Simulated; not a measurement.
Trial structure: C2H9ClSi2 (intended: SMILES C[SiH2][SiH2]CCl), positions of Si3 and C4 exchanged.

```xyz
14

C      2.4686    -0.0586     0.2413
Si     0.7771    -0.7928    -0.0442
Si    -2.4486     0.1212    -0.3152
C     -0.7490     0.8380    -0.0226
Cl    -2.8882    -0.9522     1.0331
H      2.6944     0.6722    -0.5622
H      2.4871     0.4547     1.2245
H      3.2283    -0.8668     0.2311
H      0.4741    -1.7592     1.0215
H      0.7483    -1.4711    -1.3482
H     -0.7188     1.5235     1.2778
H     -0.4370     1.8000    -1.0895
H     -3.1875     0.9456    -0.3839
H     -2.4488    -0.4545    -1.2635
```
Charge 0, spin multiplicity 1.

Problem. Where does a relaxation with PBE0/def2-TZVP, restricted as run take it?

Solution. After 17 energy evaluations the energy has fallen by 209.3 kcal/mol and it rearranges, SMILES C[SiH2]C[SiH2]Cl. Against the start: Newly counted as bonds: C4–H11 (1.47 → 1.10 Å), C4–H12 (1.47 → 1.10 Å). The end point (C1): minimum.

Final geometry:
Bonds (Å): C1–Si2 1.871, C1–H6 1.093, C1–H7 1.093, C1–H8 1.093, Si2–C4 1.881, Si2–H9 1.487, Si2–H10 1.490, Si3–C4 1.857, Si3–Cl5 2.062, Si3–H13 1.484, Si3–H14 1.483, C4–H11 1.095, C4–H12 1.098; angles (°): Si2–C1–H6 111.1, Si2–C1–H7 111.0, Si2–C1–H8 110.6, H6–C1–H7 108.1, H6–C1–H8 108.0, H7–C1–H8 107.9, C1–Si2–C4 111.1, C1–Si2–H9 109.9, C1–Si2–H10 109.7, C4–Si2–H9 109.4, C4–Si2–H10 108.6, H9–Si2–H10 108.0, C4–Si3–Cl5 110.4, C4–Si3–H13 111.7, C4–Si3–H14 111.0, Cl5–Si3–H13 106.7, Cl5–Si3–H14 107.4, H13–Si3–H14 109.4, Si2–C4–Si3 116.5, Si2–C4–H11 109.3, Si2–C4–H12 108.3, Si3–C4–H11 108.9, Si3–C4–H12 106.5, H11–C4–H12 106.9.

The intended structure (SMILES C[SiH2][SiH2]CCl) lies 41.3 kcal/mol higher at this level. Bonds are judged by distance (1.2 times the sum of covalent radii, 1.32 for bridging hydrogen, 1.5 where pieces are held stiffly; atoms across a flat four-ring of two O, N, S or halogen bridges, and doubly bridged s-block atoms, are not joined).
